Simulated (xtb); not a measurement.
C$_{6}$H$_{14}$B, charge +1, singlet, at the geometry of the source list (a state made from the parent by changing its charge). Base run: GFN2-xTB (xtb).

Geometry (Å):
```xyz
21

C     -1.1565     1.7274     0.3381
C     -1.1641     1.3433    -0.9689
B      0.0777     0.2082    -0.1165
C     -0.4305    -1.1654     0.3634
C     -1.9098    -1.5510     0.2641
C      1.5400     0.6417    -0.3604
C      2.6305    -0.2808     0.2010
H     -0.5619     2.5621     0.6812
H     -1.8381     1.3039     1.0624
H     -0.6250     1.9110    -1.7143
H     -1.9066     0.6507    -1.3434
H      0.1630    -1.9614    -0.1025
H     -0.1324    -1.2444     1.4224
H     -2.2109    -1.6496    -0.7768
H     -2.0750    -2.5136     0.7414
H     -2.5612    -0.8279     0.7481
H      1.7073     0.7057    -1.4461
H      1.7350     1.6641    -0.0192
H      3.6138     0.1114    -0.0387
H      2.5488    -0.3559     1.2799
H      2.5556    -1.2793    -0.2154
```
Charge +1, spin multiplicity 1.
All else is at xtb's defaults.
Base energy -20.71350 Eh.

The base run was repeated with changes; each row names its change, and settings that it needs were set with it.

```json
[
 {"change": "base", "ΔE vs base (eV)": "0.00", "SCF cycles": "12"},
 {"change": "charge = 0; multiplicity = 2", "ΔE vs base (eV)": "-10.70", "SCF cycles": "11"},
 {"change": "charge = 3; multiplicity = 1", "ΔE vs base (eV)": "41.43", "SCF cycles": "23"},
 {"change": "charge = 1; multiplicity = 3", "ΔE vs base (eV)": "2.65", "SCF cycles": "16"},
 {"change": "charge = 1; multiplicity = 5", "ΔE vs base (eV)": "10.18", "SCF cycles": "17"},
 {"change": "charge = 2; multiplicity = 2", "ΔE vs base (eV)": "18.22", "SCF cycles": "18"},
 {"change": "charge = 2; multiplicity = 4", "ΔE vs base (eV)": "21.10", "SCF cycles": "26"}
]
```

All states are at the same geometry, so the differences are vertical. In GFN-xTB differences between charges lack an empirical shift and aren't ionisation energies, and spin states lack spin polarisation.
